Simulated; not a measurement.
The aim was a calculation of N2O, singlet, at a GFN2-xTB geometry with HF/aug-cc-pVDZ.

The program was given this input:
Input:
```yaml
crystal:
  periodic: [false, false, false]
  atoms:
    - {symbol: N, position_ang: [-0.00000000, -0.00000000, -1.17224503]}
    - {symbol: N, position_ang: [-0.00000000, -0.00000000, -0.06654726]}
    - {symbol: O, position_ang: [0.00000000, 0.00000000, 1.08394325]}
basis:
  gaussian:
    orbitals: aug-cc-pVDZ
hamiltonian:
  xc: hf
accuracy: tight
```

The log (banner, timings and long lists left out):

```
Error: YAML parse error: error: line 12 column 1: unknown variant `tight`, expected one of low, medium, high
  --> <input>:12:1
   |
10 | hamiltonian:
11 |   xc: hf
12 | accuracy: tight
   | ^ unknown variant `tight`, expected one of low, medium, high
```

Find the mistake and give the fix.

accuracy has a value that isn't offered. The program stops before any SCF cycle: `Error: YAML parse error: error: line 12 column 1: unknown variant 'tight', expected one of low, medium, high`. Mend: low, medium or high.
```diff
   xc: hf
-accuracy: tight
```
The mended run converges to -183.71198 Eh.
